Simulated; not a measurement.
Input (PBE0/def2-TZVP):

Input:
```yaml
crystal:
  periodic: [false, false, false]
  atoms:
    - {symbol: Mg, position_ang: [-0.00000000, -0.00000000, -0.73136473]}
    - {symbol: O, position_ang: [0.00000000, 0.00000000, 1.09704709]}
basis:
  gaussian:
    orbitals: def2-TZVP
hamiltonian:
  xc: {name: PBE0}
total_charge: 1
magnetization: {spin_polarized: true, initial_magnetization: 1}
relax: {f_tol: 0.003, max_steps: 100}
```

End of the output:

```
integrals: 0.01 GiB planned
439 factors; their error is unknown
mean field: 0.16 GiB planned
mean field evaluation 1: about -7462.5114 eV, gradient 6.4e1 eV
mean field evaluation 2: about -7315.2434 eV, gradient 1.2e2 eV
mean field evaluation 4: about -7477.0533 eV, gradient 2.2e0 eV
mean field evaluation 8: about -7477.1011 eV, gradient 5.2e-2 eV
mean field evaluation 16: about -7477.1269 eV, gradient 1.5e-4 eV
mean field -7477.12689959 eV, -274.7793453811 hartree, gradient 8.6e-6 eV, S^2 0.762735; 1 other end points of the search recorded, 0 dependent functions left out
the calculation of the forces begins
reference -7477.12693522 eV, -274.7793466907 hartree; 10, 9 occupied and 53, 54 virtual orbitals, 439 factors
relax step   1: F+E_penalty+E_count = -7477.12689959 eV  Δ(F+E_penalty+E_count) = +0.000e0 eV  max|allowed force component| = 1.435e-1 eV/Å  Δτ_max = 0.0000 Å  (42 SCF iters, accepted)
these checks for a lower state are left out or cut short: starts, cluster_reference, orbital_swaps, neighbouring_geometries, increment
integrals: 0.01 GiB planned
439 factors; their error is unknown
mean field: 0.16 GiB planned
mean field -7477.12730341 eV, -274.7793602215 hartree, gradient 2.5e-5 eV, S^2 0.762512; 0 other end points of the search recorded, 0 dependent functions left out
the calculation of the forces begins
reference -7477.12733912 eV, -274.7793615338 hartree; 10, 9 occupied and 53, 54 virtual orbitals, 439 factors
relax step   2: F+E_penalty+E_count = -7477.12730341 eV  Δ(F+E_penalty+E_count) = -4.038e-4 eV  max|allowed force component| = 7.802e-2 eV/Å  Δτ_max = 0.0018 Å  (31 SCF iters, accepted)
these checks for a lower state are left out or cut short: starts, cluster_reference, orbital_swaps, neighbouring_geometries, increment
integrals: 0.01 GiB planned
439 factors; their error is unknown
mean field: 0.16 GiB planned
mean field evaluation 32: about -7477.1275 eV, gradient 1.2e-4 eV
mean field -7477.12747014 eV, -274.7793663487 hartree, gradient 8.6e-6 eV, S^2 0.762254; 0 other end points of the search recorded, 0 dependent functions left out
the calculation of the forces begins
reference -7477.12750594 eV, -274.7793676641 hartree; 10, 9 occupied and 53, 54 virtual orbitals, 439 factors
relax step   3: F+E_penalty+E_count = -7477.12747014 eV  Δ(F+E_penalty+E_count) = -1.667e-4 eV  max|allowed force component| = 1.019e-3 eV/Å  Δτ_max = 0.0022 Å  (33 SCF iters, accepted)
integrals: 0.01 GiB planned
439 factors; their error is unknown
mean field: 0.16 GiB planned
mean field -7477.12747014 eV, -274.7793663487 hartree, gradient 8.3e-6 eV, S^2 0.762254; 2 other end points of the search recorded, 0 dependent functions left out
the calculation of the forces begins
reference -7477.12750594 eV, -274.7793676641 hartree; 10, 9 occupied and 53, 54 virtual orbitals, 439 factors
Total energy: -7477.12750594 eV, -274.7793676641 hartree
Atom 0 at    -0.000000    -0.000000    -0.727386 Å, force     0.000000     0.000000    -0.001019 eV/Å
Atom 1 at     0.000000     0.000000     1.093068 Å, force     0.000000    -0.000000     0.001019 eV/Å
Dipole moment:     0.000000     0.000000    -1.744703 e Å
```
